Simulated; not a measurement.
Saddle point of CH₇FOSi, closed shell (SiH₃OF ([OH][SiH2][F]) + CH₄ → CH₆OSi ([CH3][SiH2][OH]) + HF; bonds formed: Si1–C7, F2–H6; bonds broken: Si1–F2, H6–C7), PBE0-D4/def2-TZVP structure:

| atom | x (Å) | y (Å) | z (Å) |
| --- | --- | --- | --- |
| Si1 | -0.6009 | 0.3087 | -0.5707 |
| F2 | 1.3707 | 0.6200 | -0.8151 |
| H3 | -0.5513 | -0.2713 | -1.9285 |
| H4 | -1.9056 | -0.1224 | 0.0029 |
| O5 | -0.7317 | 1.9172 | -0.3041 |
| H6 | 1.0269 | -0.1898 | 0.0328 |
| C7 | 0.3253 | -0.9634 | 0.8273 |
| H8 | 0.0525 | 2.4150 | -0.5482 |
| H9 | -0.1994 | -1.8544 | 0.4811 |
| H10 | 1.3430 | -1.2897 | 1.0881 |
| H11 | -0.1295 | -0.5699 | 1.7343 |

Energies are electronic, without zero-point energy. Barriers and step energies count from the start structure reached by relaxing down the imaginary mode; all methods use the PBE0-D4 structures, on which another method's saddle can fall below an end. Program: an electronic-structure code. Basis: def2-TZVPP, with def2-QZVPP for the basis limit. Cores are frozen in the correlated methods. B3LYP uses VWN-RPA correlation. Extrapolation: Hartree–Fock as exp(−7.88 √X), correlation as X^−2.97.

```csv
method,barrier (kJ/mol),step energy (kJ/mol)
SPW92,208.3,93.4
PBE-D4,248.9,108.2
BLYP-D4,279.3,121.5
r2SCAN-D4,270.5,122.2
B97M-V,?,129.2
PBE0-D4,270.5,111.0
B3LYP-D4,?,123.1
r2SCAN0-D4,284.3,121.2
BHLYP-D4,319.4,128.9
CAM-B3LYP-D4,295.6,124.6
wB97X-V,289.1,121.8
wB97M-V,283.8,121.2
B2PLYP,300.1,126.8
PBE-QIDH,287.4,117.2
RPA on PBE,?,125.4
HF,386.0,148.8
MP2,291.9,122.0
CCSD,312.6,125.7
CCSD(T),298.5,122.4
```

(1) Fill in the withheld barriers. (Judge from chemistry; the value comes from the calculation.)

No T1 diagnostic of these runs exceeds 0.012.

## Answers

(1) Computed: RPA on PBE 298.2; B97M-V 293.2; B3LYP-D4 293.9 kJ/mol. Each is the energy of the saddle less that of the start structure, by the same method.

For comparison, the barrier by CCSD(T) at an estimated basis limit (MP2 extrapolated from triple and quadruple zeta, plus CCSD(T) − MP2 in triple zeta) is 297.3 kJ/mol.

Labels in which every atom is bracketed show which atoms are joined, not bond orders.

For scale, one of the runs: CCSD(T)/def2-TZVPP, 233 basis functions, launched by `dft run in.yaml --threads 4 --pin off --events-out ev --progress --plain --max-ram 9574MiB`. Time: 2.5 min of wall clock on 4 CPU threads of an AMD EPYC; the host was shared. Peak host memory: 4.2 GiB.
